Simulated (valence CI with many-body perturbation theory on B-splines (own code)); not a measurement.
## Lr63+ in brief

Calculated by valence CI with perturbative core correlation (CI+MBPT): four valence electrons over a frozen Dirac-Fock core [Kr], radial functions for each j: 9 s, 9 p, 10 d, 8 f, 5 g, 3 h, 1 i, with the one-electron correlation potential Σ1 (screened to all orders), the two-electron term Σ2, the three-electron term Σ3, Breit, model QED; selected single and double excitations, second order for the rest (own B-spline code, finite nucleus).

No measured spectrum was set against this ion. As an estimate, large intervals hold to a few tenths of a per cent, small ones and those within an open d or f shell to about a per cent. The list stops below the first excitations out of the core. Only levels of the ground parity were solved; by the run's estimate the other parity begins above the list, which can be wrong where configurations are misplaced.

Levels are named by their leading jj configuration (3d3/2^4 stands for four electrons in 3d with j = 3/2), which in mixed levels can hold well under half, so a name can repeat and another be missing.

Rates and lifetimes use the calculated energies. Strong lines usually hold to 10 to 20 %, long lifetimes can be off by a factor of two.

Q: What is the ground level?

A: (4d3/2^4) J=0, composition 62 % 4d4 3P + 22 % 4d4 5D + 16 % 4d4 1S.

Q: How well does LS coupling describe the low levels?

A: Among the lowest 15 levels the leading LS term, summed over configurations, holds 47 % on average. For single configurations the figures are 47 % in LS and 99 % in jj coupling. Terms mix most in the J = 2 level at 874090 cm⁻¹, where the leading one holds 22 %.

Q: What is the ionisation energy?

A: 4362.3 eV; NIST lists 4360 ± 19 eV (theoretical).

The calculation behind this took 90 s on one thread of Intel Xeon 6975P-C (Granite Rapids). The host was shared with other jobs.
